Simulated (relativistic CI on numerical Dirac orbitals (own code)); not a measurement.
Level scheme of Es⁵³⁺

These numbers are calculated, not measured: Dirac-Coulomb-Breit CI, separate exchange-only KLI orbitals for each configuration, model QED (radiative potential, 1s self-energy scaled to tabulated hydrogen-like ionisation energies), unscaled Slater integrals (own radial code, finite nucleus).

Configurations in the expansion (outside the closed core [Ar] 3d10): 4s2 4p6 4d10, 4s2 4p6 4d9 4f, 4s2 4p5 4d10 4f, 4s 4p6 4d10 4f, 4s2 4p6 4d9 5s, 4s2 4p6 4d9 5p, 4s2 4p6 4d9 5d, 4s2 4p5 4d10 5s, 4p6 4d10 4f2, 4p6 4d9 4f3, 4p5 4d10 4f3, 4p6 4d9 4f2 5s, 4p6 4d9 4f2 5p, 4p6 4d9 4f2 5d. Double excitations out of closed p, d and f shells are left out; levels of such configurations are missing from the list, as are those of other unlisted configurations, and high levels can miss mixing partners. These lack a partner that the ground configuration has and come out too high: 4s2 4p5 4d10 5s.

```csv
No.,Configuration,Term,J,E (10³ cm⁻¹),%,Lifetime (s),jj configuration (%)
1,4s2 4p6 4d10,1S,0,0.0,100,,closed (100)
2,4s2 4p6 4d9 4f,3P°,0,2521.1,100,,4d5/2^5 4f5/2 (100)
3,4s2 4p6 4d9 4f,3P°,1,2564.4,71,6.18e-10,4d5/2^5 4f5/2 (94)
4,4s2 4p6 4d9 4f,3H°,5,2607.7,54,,4d5/2^5 4f5/2 (100)
5,4s2 4p6 4d9 4f,3D°,2,2619.3,53,1.70e-04,4d5/2^5 4f5/2 (98)
6,4s2 4p6 4d9 4f,3F°,3,2653.2,56,2.03e-03,4d5/2^5 4f5/2 (98)
7,4s2 4p6 4d9 4f,3G°,4,2660.5,50,1.32e-03,4d5/2^5 4f5/2 (100)
8,4s2 4p6 4d9 4f,3H°,6,2775.0,100,1.76e-05,4d5/2^5 4f7/2 (100)
9,4s2 4p6 4d9 4f,1D°,2,2788.5,51,2.45e-06,4d5/2^5 4f7/2 (98)
10,4s2 4p6 4d9 4f,3F°,4,2838.5,66,1.26e-05,4d5/2^5 4f7/2 (100)
11,4s2 4p6 4d9 4f,3G°,5,2860.1,81,1.00e-05,4d5/2^5 4f7/2 (100)
12,4s2 4p6 4d9 4f,3D°,3,2869.0,47,6.78e-06,4d5/2^5 4f7/2 (98)
13,4s2 4p6 4d9 4f,3D°,1,2964.9,61,1.18e-12,4d5/2^5 4f7/2 (70)
14,4s2 4p6 4d9 4f,3H°,4,3235.3,82,2.56e-07,4d3/2^3 4d5/2^6 4f5/2 (99)
15,4s2 4p6 4d9 4f,3F°,2,3262.6,49,2.47e-07,4d3/2^3 4d5/2^6 4f5/2 (98)
16,4s2 4p6 4d9 4f,3G°,3,3326.5,69,2.32e-07,4d3/2^3 4d5/2^6 4f5/2 (99)
17,4s2 4p6 4d9 4f,3P°,2,3407.2,43,2.69e-07,4d3/2^3 4d5/2^6 4f7/2 (98)
18,4s2 4p6 4d9 4f,3H°,5,3445.4,44,2.26e-07,4d3/2^3 4d5/2^6 4f7/2 (100)
19,4s2 4p6 4d9 4f,3F°,3,3482.3,40,2.31e-07,4d3/2^3 4d5/2^6 4f7/2 (99)
20,4s2 4p6 4d9 4f,3G°,4,3494.8,47,2.34e-07,4d3/2^3 4d5/2^6 4f7/2 (100)
21,4s2 4p6 4d9 4f,1P°,1,3661.5,87,9.28e-14,4d3/2^3 4d5/2^6 4f5/2 (75)
22,4s2 4p5 4d10 4f,3D,1,5602.5,100,3.44e-13,4p3/2^3 4f5/2 (100)
23,4s2 4p5 4d10 4f,3G,4,5659.5,55,3.37e-13,4p3/2^3 4f5/2 (100)
24,4s2 4p5 4d10 4f,3D,2,5665.6,60,3.38e-13,4p3/2^3 4f5/2 (94)
25,4s2 4p5 4d10 4f,3F,3,5699.2,51,3.34e-13,4p3/2^3 4f5/2 (100)
26,4s2 4p5 4d10 4f,3G,5,5824.4,100,3.40e-13,4p3/2^3 4f7/2 (100)
27,4s2 4p5 4d10 4f,1F,3,5865.1,45,3.40e-13,4p3/2^3 4f7/2 (100)
28,4s2 4p5 4d10 4f,3F,4,5905.5,70,3.32e-13,4p3/2^3 4f7/2 (100)
29,4s2 4p5 4d10 4f,1D,2,5921.6,64,3.55e-13,4p3/2^3 4f7/2 (94)
30,4s2 4p6 4d9 5s,3D,3,7490.3,100,1.78e-08,4d5/2^5 5s (100)
31,4s2 4p6 4d9 5s,1D,2,7504.9,58,2.38e-10,4d5/2^5 5s (100)
32,4s2 4p6 4d9 5s,3D,1,8135.1,100,6.47e-09,4d3/2^3 4d5/2^6 5s (100)
33,4s2 4p6 4d9 5s,3D,2,8144.3,58,2.88e-10,4d3/2^3 4d5/2^6 5s (100)
34,4s2 4p6 4d9 5p,3P°,2,8196.1,50,1.99e-11,4d5/2^5 5p1/2 (100)
35,4s2 4p6 4d9 5p,3F°,3,8206.7,45,1.86e-11,4d5/2^5 5p1/2 (100)
36,4s2 4p6 4d9 5p,3F°,2,8843.6,76,1.88e-11,4d3/2^3 4d5/2^6 5p1/2 (100)
37,4s2 4p6 4d9 5p,3D°,1,8867.2,49,1.03e-13,4d3/2^3 4d5/2^6 5p1/2 (100)
38,4s2 4p5 4d10 4f,3G,3,9013.7,72,5.37e-14,4p1/2 4p3/2^4 4f5/2 (100)
39,4s2 4p5 4d10 4f,3F,2,9092.0,44,5.43e-14,4p1/2 4p3/2^4 4f5/2 (100)
40,4s2 4p5 4d10 4f,3D,3,9209.7,53,5.38e-14,4p1/2 4p3/2^4 4f7/2 (100)
41,4s2 4p5 4d10 4f,3G,4,9229.5,41,5.35e-14,4p1/2 4p3/2^4 4f7/2 (100)
42,4s2 4p6 4d9 5p,3F°,4,9569.7,100,7.28e-13,4d5/2^5 5p3/2 (100)
43,4s2 4p6 4d9 5p,1D°,2,9578.6,48,8.05e-13,4d5/2^5 5p3/2 (99)
44,4s2 4p6 4d9 5p,1P°,1,9581.4,59,7.34e-14,4d5/2^5 5p3/2 (99)
45,4s2 4p6 4d9 5p,3D°,3,9605.7,72,7.13e-13,4d5/2^5 5p3/2 (100)
```

Energies count from the lowest computed level; ° marks odd parity; lifetimes are radiative, by E1, M1, E2, M2, E3 decay to levels of this space only; some are left blank where a channel outside the calculation adds to the decay or the decay crosses a small, uncertain gap. Filled j subshells are mostly left out of the jj labels.

The mean weight of the leading LS term, summed over parents, in these 45 levels is 65 %, and that of the leading jj configuration (from the same eigenvectors) 98 %, so jj coupling describes them better and the LS labels are nominal.

At this charge energies of transitions that change n are usually good to better than 1 %, and those within a shell (Δn = 0) to a few per cent.

LS names give the leading component of a level, which can be under half, so a name can repeat, a term be missing and a line seem to break the LS rules.

The calculation behind this took 3.1 s of wall time on one thread of Arm Neoverse N1. The host was shared, so the time is rough.
